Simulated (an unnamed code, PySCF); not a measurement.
Isomers of C3H8Si. Gas-phase values, no solvent. One relaxed conformer stands for each flexible species; it need not be the lowest. Strings in code marks are SMILES.

Quantity: electronic energy of isomers of C3H8Si relative to `C/C=C/[SiH3]`, in kJ/mol.

Level 1: B3LYP/cc-pVTZ // PBE0-D3(BJ)/def2-TZVP (unnamed code)
Level 2: PBE-D3(BJ)/def2-TZVP // PBE0-D3(BJ)/def2-TZVP (PySCF)
Level 3: frozen-core MP2/6-31G* // PBE0-D3(BJ)/def2-TZVP (PySCF)
Level 4: HF/3-21G // PBE0-D3(BJ)/def2-TZVP (PySCF)

```csv
species,level 2,level 3,level 4
`C=[SiH]CC` (C–Si–C–C torsion 1°),46.5,60.4,53.9
`C[C@@H]1C[SiH2]1`,35.20,40.57,64.7
`CCC=[SiH2]` (C–C–C–Si torsion 118°),79.3,79.9,97.1
`C1C[SiH2]C1`,-17.33,-16.48,-8.29
`C/C=[SiH]/C`,37.68,50.3,48.1
`C=[Si](C)C`,-7.00,16.89,-8.64
`C[SiH]1CC1`,-5.72,8.20,12.06
`C=C(C)[SiH3]`,5.99,5.92,4.98
```

### Question
What does level 1 give for each, and how far do the other levels lie from it on average?

### Answer

- `C=[SiH]CC` (C–Si–C–C torsion 1°): 61.3
- `C[C@@H]1C[SiH2]1`: 58.8
- `CCC=[SiH2]` (C–C–C–Si torsion 118°): 93.2
- `C1C[SiH2]C1`: 5.82
- `C/C=[SiH]/C`: 52.3
- `C=[Si](C)C`: 7.76
- `C[SiH]1CC1`: 16.42
- `C=C(C)[SiH3]`: 8.71
Mean absolute difference from level 1, which has limits of its own, over these rows (drawn at random from the members that have all these levels): level 2 16.23 kJ/mol, level 3 9.62 kJ/mol, level 4 7.51 kJ/mol.
